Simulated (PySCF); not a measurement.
PySCF job for C2H5O2, SMILES [O]CCO, multiplicity 2, PBE0/def2-TZVPD. Geometry: B3LYP-D3(BJ)/def2-SVP. The isomer is the one that the SMILES or the coordinates give; other isomers of the formula were not compared. The values are those of a single conformer.

```python
import numpy as np
from pyscf import gto, scf, dft, lo
from pyscf.data import radii
from pyscf.prop.polarizability import uks as pol

mol = gto.M(
    atom='''
    O     1.34972699   -0.04356664    0.85650139
    C     0.84704137   -0.37126533   -0.34327340
    C    -0.72662023   -0.40890929   -0.25080246
    O    -1.31739188    0.82549303   -0.00945047
    H     1.09133302    0.36082432   -1.15008089
    H     1.13371329   -1.39415970   -0.68180127
    H    -1.00212818   -1.07619985    0.57893268
    H    -1.06084072   -0.87487513   -1.19980508
    H    -1.14328505    1.41004695   -0.75919759
    ''',
    basis='def2-TZVPD',
    charge=0,
    spin=1,
    max_memory=1600,
    verbose=4,
)
mf = dft.UKS(mol, xc='pbe0').density_fit(auxbasis='def2-universal-jkfit')
mf.grids.level = 3
mf.conv_tol = 1e-10
mf.max_cycle = 100
mf.kernel()
fine, coarse = mf.grids, dft.Grids(mol).set(level=1).build(with_non0tab=True)
for _ in range(3):  # follow internal instabilities
    mf.grids = coarse
    mo, _, stable, _ = mf.stability(return_status=True, nroots=4)
    mf.grids = fine
    if stable:
        break
    mf.kernel(mf.make_rdm1(mo, mf.mo_occ))
mf.analyze()

# [left out here: the lines that compute and print the populations, bond orders and multipoles]
```

Output:

```
PySCF version 2.14.0

[INPUT] verbose = 4
[INPUT] num. atoms = 9
[INPUT] num. electrons = 33
[INPUT] charge = 0
[INPUT] spin (= nelec alpha-beta = 2S) = 1
[INPUT] symmetry False subgroup None
[INPUT] Mole.unit = angstrom
[INPUT] Symbol           X                Y                Z      unit          X                Y                Z       unit  Magmom
[INPUT]  1 O      1.349726990000  -0.043566640000   0.856501390000 AA    2.550614354034  -0.082329017768   1.618553052409 Bohr   0.0
[INPUT]  2 C      0.847041370000  -0.371265330000  -0.343273400000 AA    1.600676205476  -0.701589793246  -0.648692711848 Bohr   0.0
[INPUT]  3 C     -0.726620230000  -0.408909290000  -0.250802460000 AA   -1.373113231268  -0.772726567890  -0.473947960767 Bohr   0.0
[INPUT]  4 O     -1.317391880000   0.825493030000  -0.009450470000 AA   -2.489509851926   1.559955744437  -0.017858800048 Bohr   0.0
[INPUT]  5 H      1.091333020000   0.360824320000  -1.150080890000 AA    2.062320518494   0.681859143882  -2.173337903196 Bohr   0.0
[INPUT]  6 H      1.133713290000  -1.394159700000  -0.681801270000 AA    2.142407621880  -2.634580006906  -1.288417671681 Bohr   0.0
[INPUT]  7 H     -1.002128180000  -1.076199850000   0.578932680000 AA   -1.893747801909  -2.033722971798   1.094024209760 Bohr   0.0
[INPUT]  8 H     -1.060840720000  -0.874875130000  -1.199805080000 AA   -2.004698422586  -1.653274388893  -2.267303004062 Bohr   0.0
[INPUT]  9 H     -1.143285050000   1.410046950000  -0.759197590000 AA   -2.160495626810   2.664602558278  -1.434675519530 Bohr   0.0

nuclear repulsion = 123.633902379722
number of shells = 79
number of NR pGTOs = 269
number of NR cGTOs = 199
basis = def2-TZVPD
ecp = {}


[settings echo left out]
init E= -229.681373615875
  alpha nocc = 17  HOMO = -0.306935829249809  LUMO = -0.0151902926636929
  beta  nocc = 16  HOMO = -0.331382419341455  LUMO = -0.306935829249806

WARN: HOMO -0.306935829249809 >= LUMO -0.306935829249806

cycle= 1 E= -229.229128403641  delta_E= 0.452  |g|= 0.64  |ddm|= 1.58
  alpha nocc = 17  HOMO = -0.0707678274107515  LUMO = 0.00121757077168216
  beta  nocc = 16  HOMO = -0.0635990118620377  LUMO = -0.0449664500183954
  HOMO = -0.063599011862  LUMO = -0.0449664500184  gap/eV = 0.50702
cycle= 2 E= -228.638547135577  delta_E= 0.591  |g|= 1.35  |ddm|= 2.33
  alpha nocc = 17  HOMO = -0.27953850631311  LUMO = -0.00608085480137532
  beta  nocc = 16  HOMO = -0.268137818547427  LUMO = -0.168419790080531
  HOMO = -0.268137818547  LUMO = -0.168419790081  gap/eV = 2.71347
cycle= 3 E= -229.41059228083  delta_E= -0.772  |g|= 0.121  |ddm|= 2.03
  alpha nocc = 17  HOMO = -0.267347430621186  LUMO = -0.00534987453348634
  beta  nocc = 16  HOMO = -0.253191549901135  LUMO = -0.135648287170955
  HOMO = -0.253191549901  LUMO = -0.135648287171  gap/eV = 3.19852
cycle= 4 E= -229.411845412493  delta_E= -0.00125  |g|= 0.148  |ddm|= 0.176
  alpha nocc = 17  HOMO = -0.286228358919423  LUMO = -0.00064698603408786
  beta  nocc = 16  HOMO = -0.270279226425  LUMO = -0.136837243852007
  HOMO = -0.270279226425  LUMO = -0.136837243852  gap/eV = 3.63114
cycle= 5 E= -229.419861789996  delta_E= -0.00802  |g|= 0.0369  |ddm|= 0.0919
  alpha nocc = 17  HOMO = -0.295940893740002  LUMO = 0.000515798943393264
  beta  nocc = 16  HOMO = -0.278124335063229  LUMO = -0.134164826177528
  HOMO = -0.278124335063  LUMO = -0.134164826178  gap/eV = 3.91734
cycle= 6 E= -229.420808771844  delta_E= -0.000947  |g|= 0.0103  |ddm|= 0.0606
  alpha nocc = 17  HOMO = -0.299416757308583  LUMO = 0.00129428968055123
  beta  nocc = 16  HOMO = -0.280769092659579  LUMO = -0.133303668278703
  HOMO = -0.28076909266  LUMO = -0.133303668279  gap/eV = 4.01274
cycle= 7 E= -229.420896989179  delta_E= -8.82e-05  |g|= 0.0027  |ddm|= 0.0251
  alpha nocc = 17  HOMO = -0.299271164511105  LUMO = 0.00118233878572127
  beta  nocc = 16  HOMO = -0.280540622875627  LUMO = -0.133371334666954
  HOMO = -0.280540622876  LUMO = -0.133371334667  gap/eV = 4.00468
cycle= 8 E= -229.420901653383  delta_E= -4.66e-06  |g|= 0.00122  |ddm|= 0.0039
  alpha nocc = 17  HOMO = -0.299297809650136  LUMO = 0.00118767599463254
  beta  nocc = 16  HOMO = -0.280491912505418  LUMO = -0.133332072305809
  HOMO = -0.280491912505  LUMO = -0.133332072306  gap/eV = 4.00442
cycle= 9 E= -229.420903406399  delta_E= -1.75e-06  |g|= 0.000558  |ddm|= 0.00256
  alpha nocc = 17  HOMO = -0.299384847405752  LUMO = 0.00121907551915257
  beta  nocc = 16  HOMO = -0.280558010365596  LUMO = -0.133358686124581
  HOMO = -0.280558010366  LUMO = -0.133358686125  gap/eV = 4.00550
cycle= 10 E= -229.4209043471  delta_E= -9.41e-07  |g|= 0.000369  |ddm|= 0.00182
  alpha nocc = 17  HOMO = -0.299407501944592  LUMO = 0.00122247956003463
  beta  nocc = 16  HOMO = -0.280603794245099  LUMO = -0.133358825002041
  HOMO = -0.280603794245  LUMO = -0.133358825002  gap/eV = 4.00674
cycle= 11 E= -229.42090518917  delta_E= -8.42e-07  |g|= 0.000347  |ddm|= 0.00189
  alpha nocc = 17  HOMO = -0.299329951364816  LUMO = 0.001217987936311
[...]
pop of  1 C 5dxy      0.00023 | 0.00022
pop of  1 C 5dyz      0.00014 | 0.00024
pop of  1 C 5dz^2     0.00013 | 0.00015
pop of  1 C 5dxz      0.00027 | 0.00021
pop of  1 C 5dx2-y2    0.00020 | 0.00014
pop of  1 C 4f-3      0.00005 | 0.00005
pop of  1 C 4f-2      0.00006 | 0.00005
pop of  1 C 4f-1      0.00031 | 0.00030
pop of  1 C 4f+0      0.00016 | 0.00014
pop of  1 C 4f+1      0.00023 | 0.00020
pop of  1 C 4f+2      0.00026 | 0.00023
pop of  1 C 4f+3      0.00023 | 0.00019
pop of  2 C 1s        0.99996 | 0.99996
pop of  2 C 2s        0.51167 | 0.49391
pop of  2 C 3s        0.00149 | 0.00147
pop of  2 C 4s        0.00034 | 0.00033
pop of  2 C 5s        0.00017 | 0.00018
pop of  2 C 6s        0.00014 | 0.00015
pop of  2 C 2px       0.50749 | 0.41786
pop of  2 C 2py       0.43970 | 0.43729
pop of  2 C 2pz       0.56853 | 0.56768
pop of  2 C 3px       0.00172 | 0.00151
pop of  2 C 3py       0.00167 | 0.00166
pop of  2 C 3pz       0.00170 | 0.00160
pop of  2 C 4px       0.00014 | 0.00016
pop of  2 C 4py       0.00046 | 0.00046
pop of  2 C 4pz       0.00028 | 0.00025
pop of  2 C 3dxy      0.00122 | 0.00117
pop of  2 C 3dyz      0.00176 | 0.00172
pop of  2 C 3dz^2     0.00085 | 0.00076
pop of  2 C 3dxz      0.00038 | 0.00027
pop of  2 C 3dx2-y2    0.00191 | 0.00169
pop of  2 C 4dxy      0.00033 | 0.00030
pop of  2 C 4dyz      0.00027 | 0.00028
pop of  2 C 4dz^2     0.00015 | 0.00017
pop of  2 C 4dxz      0.00051 | 0.00053
pop of  2 C 4dx2-y2    0.00009 | 0.00009
pop of  2 C 5dxy      0.00038 | 0.00036
pop of  2 C 5dyz      0.00012 | 0.00012
pop of  2 C 5dz^2     0.00023 | 0.00020
pop of  2 C 5dxz      0.00030 | 0.00029
pop of  2 C 5dx2-y2    0.00029 | 0.00028
pop of  2 C 4f-3      0.00005 | 0.00006
pop of  2 C 4f-2      0.00007 | 0.00008
pop of  2 C 4f-1      0.00040 | 0.00039
pop of  2 C 4f+0      0.00005 | 0.00004
pop of  2 C 4f+1      0.00019 | 0.00015
pop of  2 C 4f+2      0.00008 | 0.00006
pop of  2 C 4f+3      0.00030 | 0.00029
pop of  3 O 1s        0.99998 | 0.99998
pop of  3 O 2s        0.81463 | 0.81388
pop of  3 O 3s        0.00204 | 0.00202
pop of  3 O 4s        0.00034 | 0.00036
pop of  3 O 5s        0.00019 | 0.00019
pop of  3 O 6s        0.00012 | 0.00012
pop of  3 O 2px       0.91761 | 0.89713
pop of  3 O 2py       0.67314 | 0.67503
pop of  3 O 2pz       0.83566 | 0.83513
pop of  3 O 3px       0.00243 | 0.00195
pop of  3 O 3py       0.00241 | 0.00242
pop of  3 O 3pz       0.00180 | 0.00175
pop of  3 O 4px       0.00027 | 0.00030
pop of  3 O 4py       0.00014 | 0.00013
pop of  3 O 4pz       0.00033 | 0.00033
pop of  3 O 5px       0.00018 | 0.00016
pop of  3 O 5py       0.00022 | 0.00021
pop of  3 O 5pz       0.00018 | 0.00017
pop of  3 O 3dxy      0.00093 | 0.00094
pop of  3 O 3dyz      0.00132 | 0.00133
pop of  3 O 3dz^2     0.00172 | 0.00173
pop of  3 O 3dxz      0.00158 | 0.00163
pop of  3 O 3dx2-y2    0.00059 | 0.00060
pop of  3 O 4dxy      0.00015 | 0.00015
pop of  3 O 4dyz      0.00006 | 0.00006
pop of  3 O 4dz^2     0.00019 | 0.00020
pop of  3 O 4dxz      0.00031 | 0.00035
pop of  3 O 4dx2-y2    0.00010 | 0.00010
pop of  3 O 5dxy      0.00012 | 0.00012
pop of  3 O 5dyz      0.00016 | 0.00016
pop of  3 O 5dz^2     0.00004 | 0.00004
pop of  3 O 5dxz      0.00012 | 0.00013
pop of  3 O 5dx2-y2    0.00021 | 0.00022
pop of  3 O 4f-3      0.00005 | 0.00006
pop of  3 O 4f-2      0.00003 | 0.00003
pop of  3 O 4f-1      0.00017 | 0.00017
pop of  3 O 4f+0      0.00001 | 0.00001
pop of  3 O 4f+1      0.00002 | 0.00003
pop of  3 O 4f+2      0.00010 | 0.00010
pop of  3 O 4f+3      0.00011 | 0.00011
pop of  4 H 1s        0.46122 | 0.44022
pop of  4 H 2s        0.00200 | 0.00196
pop of  4 H 3s        0.00111 | 0.00113
pop of  4 H 2px       0.00033 | 0.00033
pop of  4 H 2py       0.00033 | 0.00026
pop of  4 H 2pz       0.00041 | 0.00046
pop of  4 H 3px       0.00042 | 0.00033
pop of  4 H 3py       0.00029 | 0.00026
pop of  4 H 3pz       0.00062 | 0.00067
pop of  5 H 1s        0.45663 | 0.43237
pop of  5 H 2s        0.00206 | 0.00202
pop of  5 H 3s        0.00115 | 0.00116
pop of  5 H 2px       0.00034 | 0.00034
pop of  5 H 2py       0.00043 | 0.00037
pop of  5 H 2pz       0.00036 | 0.00037
pop of  5 H 3px       0.00041 | 0.00035
pop of  5 H 3py       0.00033 | 0.00029
pop of  5 H 3pz       0.00060 | 0.00064
pop of  6 H 1s        0.42681 | 0.43034
pop of  6 H 2s        0.00238 | 0.00240
pop of  6 H 3s        0.00132 | 0.00130
pop of  6 H 2px       0.00027 | 0.00025
pop of  6 H 2py       0.00034 | 0.00034
pop of  6 H 2pz       0.00039 | 0.00040
pop of  6 H 3px       0.00049 | 0.00041
pop of  6 H 3py       0.00048 | 0.00049
pop of  6 H 3pz       0.00028 | 0.00028
pop of  7 H 1s        0.45023 | 0.43537
pop of  7 H 2s        0.00175 | 0.00177
pop of  7 H 3s        0.00117 | 0.00116
pop of  7 H 2px       0.00028 | 0.00031
pop of  7 H 2py       0.00040 | 0.00042
pop of  7 H 2pz       0.00037 | 0.00035
pop of  7 H 3px       0.00039 | 0.00036
pop of  7 H 3py       0.00042 | 0.00039
pop of  7 H 3pz       0.00028 | 0.00022
pop of  8 H 1s        0.31916 | 0.31906
pop of  8 H 2s        0.00336 | 0.00337
pop of  8 H 3s        0.00279 | 0.00279
pop of  8 H 2px       0.00154 | 0.00144
pop of  8 H 2py       0.00088 | 0.00088
pop of  8 H 2pz       0.00091 | 0.00091
pop of  8 H 3px       0.00043 | 0.00036
pop of  8 H 3py       0.00037 | 0.00037
pop of  8 H 3pz       0.00036 | 0.00037
In total            17.00000 | 16.00000
 [note: PySCF takes these on meta-Lowdin orbitals]
 ** Mulliken atomic charges   ( Nelec_alpha | Nelec_beta ) **
charge of  0O =     -0.28140  (     4.56785      3.71355 )
charge of  1C =     -0.00364  (     2.98009      3.02355 )
charge of  2C =      0.02086  (     3.04539      2.93374 )
charge of  3O =     -0.49929  (     4.25979      4.23951 )
charge of  4H =      0.08765  (     0.46673      0.44562 )
charge of  5H =      0.09978  (     0.46231      0.43791 )
charge of  6H =      0.13103  (     0.43276      0.43621 )
charge of  7H =      0.10436  (     0.45529      0.44036 )
charge of  8H =      0.34065  (     0.32980      0.32955 )
Dipole moment(X, Y, Z, Debye): -0.63396, -0.67940, -3.00910
Mulliken charges [-0.2974 -0.0444 -0.205  -0.4284  0.162   0.1488  0.1749  0.1901  0.2995] spin [ 0.8631 -0.0612  0.1305  0.0169  0.0207  0.023  -0.0082  0.0136  0.0017]
lowdin charges [ 0.0252 -0.3331 -0.2486 -0.0407  0.1215  0.1224  0.1271  0.1254  0.1009] spin [ 0.7631  0.0854  0.0956  0.0203  0.0109  0.0137 -0.0009  0.011   0.0009]
meta_lowdin charges [-0.2814 -0.0036  0.0209 -0.4993  0.0877  0.0998  0.131   0.1044  0.3407] spin [ 8.543e-01 -4.350e-02  1.116e-01  2.030e-02  2.110e-02  2.440e-02
 -3.500e-03  1.490e-02  2.000e-04]
bond order O1-C2: Mayer 1.031, Wiberg (Lowdin) 2.274
bond order O1-C3: Mayer 0.122, Wiberg (Lowdin) 0.347
bond order C2-C3: Mayer 0.918, Wiberg (Lowdin) 1.122
bond order C2-O4: Mayer 0.048, Wiberg (Lowdin) 0.255
bond order C3-O4: Mayer 0.922, Wiberg (Lowdin) 1.938
bond order O1-H5: Mayer 0.025, Wiberg (Lowdin) 0.184
bond order C2-H5: Mayer 0.945, Wiberg (Lowdin) 0.773
bond order C3-H5: Mayer 0.036, Wiberg (Lowdin) 0.138
bond order O1-H6: Mayer 0.029, Wiberg (Lowdin) 0.187
bond order C2-H6: Mayer 0.996, Wiberg (Lowdin) 0.771
bond order C3-H6: Mayer 0.035, Wiberg (Lowdin) 0.143
bond order C2-H7: Mayer 0.030, Wiberg (Lowdin) 0.133
bond order C3-H7: Mayer 0.971, Wiberg (Lowdin) 0.781
bond order O4-H7: Mayer -0.004, Wiberg (Lowdin) 0.168
bond order C2-H8: Mayer 0.025, Wiberg (Lowdin) 0.146
bond order C3-H8: Mayer 0.976, Wiberg (Lowdin) 0.767
bond order O4-H8: Mayer 0.041, Wiberg (Lowdin) 0.160
bond order C3-H9: Mayer 0.019, Wiberg (Lowdin) 0.183
bond order O4-H9: Mayer 0.896, Wiberg (Lowdin) 1.112
dipole / D [-0.634  -0.6794 -3.0091] traceless quadrupole (Buckingham) / D A [[-4.2866  0.5521 -1.3984]
 [ 0.5521  3.6067 -3.0446]
 [-1.3984 -3.0446  0.68  ]]
ESP charges [-0.3023  0.1935 -0.008  -0.5119  0.0368  0.0146  0.1518  0.0428  0.3828]
Isotropic polarizability 39.8563466483
Polarizability anisotropy 5.11496466205
 [note: both in bohr^3. PySCF takes this anisotropy from the diagonal elements alone (xx 43.23, yy 38.62, zz 37.73), so it depends on the axes; the rotation-invariant anisotropy also includes the off-diagonal ones (xy -1.93, xz 4.33, yz -0.20) and is considerably larger]
```

The run converged.
